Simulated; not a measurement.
All-electron atom: the dubnium ion Db3+ in [Rn] 5f14 6d2.

Method: scalar-relativistic Kohn-Sham, LDA (Slater exchange, Perdew-Wang correlation), spin-polarised, spherical densities, point nucleus; open shells are filled with parallel spins first (spin-orbit coupling, left out, can overturn this in heavy ions); computed with a radial shooting solver on a logarithmic mesh with Libxc functionals.

Energy parts (hartree):
| part | energy |
|---|---|
| total | -39498.8553 |
| kinetic | 50179.6868 |
| electron-nucleus | -103344.0909 |
| Hartree | 14250.3947 |
| exchange-correlation | -584.8459 |

Orbitals (lengths in bohr, moments of r in powers of bohr; <r^-3> diverges for s and p1/2; r(90%) holds 90 % of the orbital's charge):
orbital  occ.  eigenvalue (hartree)  <r^-3>  r(90%)
1s down     1             -5963.886       -  0.0208
1s up       1             -5963.886       -  0.0208
2s up       1             -1177.881       -  0.0728
2s down     1             -1177.880       -  0.0728
2p up       3             -919.5174   85480  0.0743
2p down     3             -919.5159   85480  0.0743
3s up       1             -310.2191       -   0.177
3s down     1             -310.2185       -   0.177
3p up       3             -240.6670   21880   0.192
3p down     3             -240.6665   21880   0.192
3d up       5             -193.3014    2101   0.181
3d down     5             -193.3003    2101   0.181
4s up       1             -85.77085       -   0.367
4s down     1             -85.76958       -   0.367
4p up       3             -63.23979    6159   0.409
4p down     3             -63.23855    6159   0.409
4d up       5             -45.20086   552.3   0.431
4d down     5             -45.19943   552.3   0.431
4f up       7             -27.54586   128.8   0.429
4f down     7             -27.54454   128.8   0.429
5s up       1             -21.35951       -   0.723
5s down     1             -21.35677       -   0.723
5p up       3             -14.00546    1670   0.836
5p down     3             -14.00296    1670   0.836
5d up       5              -7.65929   127.9   0.977
5d down     5              -7.65640   127.9   0.977
6s up       1              -4.12284       -    1.57
6s down     1              -4.10566       -    1.56
6p up       3              -2.37029   271.0    2.01
6p down     3              -2.33739   275.7    2.00
5f up       7              -1.87214   18.06    1.40
5f down     7              -1.86256   18.19    1.39
6d up       2              -1.03955   10.80    3.05
6d down     0              -0.98997   10.98    3.06

The highest occupied level is 6d up at -28.288 eV. Summed over all electrons, <r^2> = 50.23 bohr^2, which gives a Langevin (diamagnetic) susceptibility term of -39.8 x 10^-6 cm^3/mol. The density falls to 0.001 e/bohr^3 at r = 3.58 bohr.

Timing: the calculation behind this took 0.4 s on one thread (processor not recorded).
